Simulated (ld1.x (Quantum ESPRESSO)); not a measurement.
# PBEsol PAW dataset for As, fully relativistic all-electron reference.

ld1.x (Quantum ESPRESSO) 7.5 input, shortened:

```
&input
   title='As', zed=33., rel=2, dft='PBESOL', iswitch=3,
   config='[Ar] 3d10 4s2 4p3', rel_dist='average'
 /
 &inputp
   pseudotype=3, lpaw=.true., tm=.true., lloc=-1, rcloc=1.60,
   nlcc=.true., new_core_ps=.true., rcore=1.15,
   which_augfun='BESSEL', rmatch_augfun=1.20
 /
4
4S  1  0   2.00   0.00  1.40  1.90  0.0
4S  1  0   0.00   2.95  1.40  1.90  0.0
4P  2  1   3.00   0.00  1.45  1.55  0.0
4P  2  1   0.00   0.55  1.45  1.55  0.0
 &test
   configts(1)='4s2 4p3'
 /
```

Open shells are filled in proportion to 2j + 1 (rel_dist='average').

All-electron outer shells of the reference configuration (PBEsol, scalar-relativistic, ld1.x):

| shell | level (eV) | outermost node (bohr) | outermost maximum (bohr) |
| --- | --- | --- | --- |
| 3p | -133.47 | 0.22 | 0.52 |
| 3d | -40.64 | – | 0.47 |
| 4s | -14.50 | 0.73 | 1.61 |
| 4p | -5.20 | 0.78 | 1.97 |

Q: Is a potential produced?

A: No. ld1.x (Quantum ESPRESSO) 7.5 stopped with "new_paw_hamiltonian: negative rho": the spherical valence density built from the smooth waves and the augmentation charge turned negative at some radius.

Cost: the run behind this lasted 0.21 s of wall time on one thread (processor not recorded).
